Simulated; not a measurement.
Results of a calculation; reference values are marked as such.
Q: Species: Lv. Configuration: [Rn] 5f14 6d10 7s2 7p4 (a chosen configuration; the ground configuration is not known). Code: a radial shooting solver on a logarithmic mesh with Libxc functionals. Model: non-relativistic Kohn-Sham, exchange-only LDA, spin-polarised, spherical densities, point nucleus; open shells are filled with parallel spins first (spin-orbit coupling, left out, can overturn this in heavy ions); relativity is left out, which matters for an element this heavy. Some entries of the table are withheld. Estimate them.

orbital  occ.  eigenvalue (eV)  <r> (bohr)
1s up       1        -162486.3     0.01302
1s down     1        -162486.3     0.01302
2s up       1        -29560.98     0.05404
2s down     1        -29560.97     0.05404
2p up       3        -28819.36     0.04545
2p down     3        -28819.35     0.04545
3s up       1        -8074.251      0.1322
3s down     1        -8074.242      0.1322
3p up       3        -7691.407      0.1247
3p down     3        -7691.396      0.1247
3d up       5        -6973.105      0.1071
3d down     5        -6973.095      0.1071
4s up       1        -2336.449      0.2715
4s down     1        -2336.435      0.2715
4p up       3        -2145.506      0.2681
4p down     3        -2145.491      0.2681
4d up       5        -1785.299      0.2587
4d down     5        -1785.285      0.2587
4f up       7        -1276.344      0.2367
4f down     7        -1276.331      0.2367
5s up       1        -602.1248      0.5248
5s down     1        -602.0980      0.5248
5p up       3        -516.7321      0.5352
5p down     3        -516.7038      0.5352
5d up       5        -360.3130      0.5591
5d down     5        -360.2816      0.5591
5f up       7        -156.5530      0.6165
5f down     7        -156.5143      0.6165
6s up       1        -112.6460       1.063
6s down     1        -112.5634       1.062
6p up       3              (1)       1.136
6p down     3              (2)       1.134
6d up       5         -32.5501       1.369
6d down     5         -32.3221       1.362
7s up       1         -11.3612         (3)
7s down     1         -10.1659         (4)
7p up       3          -5.1157       3.167
7p down     1          -3.8641       3.225

A: 
(1) 6p up eigenvalue (eV): -82.2439
(2) 6p down eigenvalue (eV): -82.1432
(3) 7s up <r> (bohr): 2.596
(4) 7s down <r> (bohr): 2.582

Timing: the calculation behind this needed 0.29 s on one thread (processor not recorded).
